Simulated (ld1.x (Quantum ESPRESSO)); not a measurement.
chromium PAW: all-electron and pseudo phase curves

chromium, PAW, made with ld1.x (Quantum ESPRESSO) 7.5 (PBE, fully relativistic). Core [Ne], reference 3s2 3p6 3d6 4s0 4p0. Waves: 3s (bound): rcut 1.20, rcutus 1.25 bohr; 4s (bound, empty): rcut 1.20, rcutus 1.25 bohr; 3p (bound): rcut 1.40, rcutus 1.60 bohr; 4p (bound, empty): rcut 1.40, rcutus 1.60 bohr; 3d (bound): rcut 1.85, rcutus 2.10 bohr; 3d channel at 0.55 Ry: rcut 1.85, rcutus 2.10 bohr. Local part: all-electron potential smoothed inside 1.15 bohr (lloc = -2). Core correction: Bessel-smoothed model core inside 0.60 bohr. Augmentation charge: BG, radius 0.95 bohr.

Open shells are filled in proportion to 2j + 1 (rel_dist='average').

The phase is arctan(r·u′/u) with u = r·R(r), unwrapped; energies in Ry, scanned from -7 to 5 Ry. A pole is an energy at which the radial function vanishes at the test radius. The pseudo phase is shifted by a multiple of π to meet the all-electron one at the reference energy, and phase errors are pseudo minus all-electron; the curves can meet again beyond the range given. Levels narrower than the energy grid can be missing from the lists of poles.

Problem. For each channel, where are the poles, and over which energies does the pseudopotential scatter like the atom?

Solution.

```json
{"channel": "s", "radius (bohr)": "2.29", "reference energy (Ry)": "-0.26", "poles, all-electron": "-5.23, 3.65", "poles, pseudo": "-5.23, 3.62", "unbroken range about the reference energy with phases within 0.05 rad": "the whole range", "phase error 1 Ry above the reference energy (rad)": "-0.000"}
{"channel": "p1/2", "radius (bohr)": "2.29", "reference energy (Ry)": "-0.06", "poles, all-electron": "-3.14, 4.71", "poles, pseudo": "-3.14, 4.48", "unbroken range about the reference energy with phases within 0.05 rad": "the whole range", "phase error 1 Ry above the reference energy (rad)": "-0.004"}
{"channel": "p3/2", "radius (bohr)": "2.29", "reference energy (Ry)": "-0.06", "poles, all-electron": "-3.06, 4.78", "poles, pseudo": "-3.06, 4.53", "unbroken range about the reference energy with phases within 0.05 rad": "the whole range", "phase error 1 Ry above the reference energy (rad)": "-0.003"}
{"channel": "d3/2", "radius (bohr)": "2.29", "reference energy (Ry)": "-0.10", "poles, all-electron": "0.32", "poles, pseudo": "0.32", "unbroken range about the reference energy with phases within 0.05 rad": "the whole range", "phase error 1 Ry above the reference energy (rad)": "+0.000"}
{"channel": "d5/2", "radius (bohr)": "2.29", "reference energy (Ry)": "-0.10", "poles, all-electron": "0.33", "poles, pseudo": "0.33", "unbroken range about the reference energy with phases within 0.05 rad": "the whole range", "phase error 1 Ry above the reference energy (rad)": "+0.000"}
```

The ghost test of this file was not conclusive.

Phases in the d3/2 channel:

```csv
E (Ry),all-electron,pseudo
-7.00,1.409,1.409
-6.74,1.406,1.406
-6.48,1.403,1.403
-6.22,1.399,1.399
-5.96,1.396,1.396
-5.70,1.392,1.392
-5.44,1.388,1.388
-5.18,1.383,1.383
-4.92,1.379,1.379
-4.66,1.374,1.374
-4.40,1.368,1.368
-4.14,1.362,1.362
-3.88,1.355,1.356
-3.62,1.348,1.348
-3.36,1.340,1.340
-3.10,1.331,1.331
-2.84,1.320,1.321
-2.58,1.308,1.308
-2.32,1.294,1.294
-2.06,1.277,1.277
-1.80,1.256,1.256
-1.54,1.228,1.228
-1.28,1.191,1.191
-1.02,1.135,1.135
-0.76,1.037,1.037
-0.50,0.814,0.814
-0.24,0.002,0.002
0.02,-1.199,-1.199
0.28,-1.544,-1.544
0.54,-1.682,-1.682
0.80,-1.768,-1.768
1.06,-1.839,-1.839
1.32,-1.909,-1.909
1.58,-1.990,-1.989
1.84,-2.093,-2.092
2.10,-2.240,-2.238
2.36,-2.467,-2.463
2.62,-2.827,-2.816
2.88,-3.312,-3.295
3.14,-3.758,-3.740
3.40,-4.056,-4.041
3.66,-4.241,-4.229
3.92,-4.361,-4.350
4.18,-4.443,-4.434
4.44,-4.504,-4.495
4.70,-4.550,-4.542
4.96,-4.587,-4.579
```

The calculation behind this took 1.9 s of wall time on one thread (processor not recorded).
